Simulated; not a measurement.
`C[CH2][Ga]([OH])[F]` + SiH₄ → `[OH][Ga]([F])[CH2][SiH3]` + CH₄  (formal exchange of groups at a C–C bond)

Calculated with an electronic-structure code (gas phase, PBE0-D4/def2-TZVP geometries, no zero-point term in ΔE). CCSD(T)/CBS is the MP2 limit (def2-TZVPP, def2-QZVPP) plus CCSD(T) − MP2 in def2-TZVPP, frozen cores. This one scheme is used for every species. For Ga outer-core shells are correlated without core-valence functions, which leaves a few kJ/mol of doubt a bond. Scalar relativity is left out up to krypton. One conformer a species, not always the lowest.

```
                   species  CCSD(T)/CBS(def2) energy (Eh)
     `C[CH2][Ga]([OH])[F]`                    -2178.71042
                      SiH₄                     -291.46306
`[OH][Ga]([F])[CH2][SiH3]`                    -2429.73627
                       CH₄                      -40.46206
```

(1) Work out ΔE.

Largest T1 diagnostic among the species: 0.014.

Answers

(1) ΔE = (-2429.73627) + (-40.46206) − (-2178.71042) − (-291.46306) = -0.02485 Eh = -15.6 kcal/mol.

In def2-TZVPP, CCSD(T) changes the Hartree–Fock value by −1.1 kcal/mol (the triples alone add −0.3 kcal/mol) and MP2 changes it by −2.0 kcal/mol. The D4 term adds −0.7 kcal/mol with B3LYP and −0.4 kcal/mol with PBE0; it sums over pairs of atoms, weighted by their polarisabilities, and B3LYP, whose exchange is more repulsive, gets the larger term.

B3LYP here is the variant with VWN-RPA as its local correlation; programs differ in this.

Wall times of runs on species here (5 to 11 atoms): PBE0-D4/def2-TZVPP single point (4 runs), 0.25 to 3.9 s each; CCSD(T)/def2-TZVPP single point (4 runs), 0.55 s to 5.4 min each. They ran on 2 to 4 threads of Arm Neoverse V1 or Arm Neoverse V2 (where recorded). Some hosts were shared with other jobs. The program was a development build.
